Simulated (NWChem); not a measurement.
```json
[
 {"": "A", "SMILES": "[SiH2](NC)[SiH3]", "formula": "CH9NSi2", "geometry optimised at": "PBE-D3(BJ)/def2-SVP"},
 {"": "B", "SMILES": "C/C([SiH3])=C/F", "formula": "C3H7FSi", "geometry optimised at": "PBE0/def2-SVP"},
 {"": "C", "SMILES": "C(=CN)=C[SiH3]", "formula": "C3H7NSi", "geometry optimised at": "PBE0/def2-SVP"},
 {"": "D", "SMILES": "[CH3][Al]([F])[SH]", "formula": "CH4AlFS", "geometry optimised at": "PBE0/def2-SVP"}
]
```

**Question.** Rank by dipole moment, lowest first, as NWChem gives it at MPW1K/6-31G*. Flexible species stand in one conformer each, which need not be the lowest.

**Answer.** A (1.46 D), B (1.79 D), C (2.28 D), D (3.03 D)
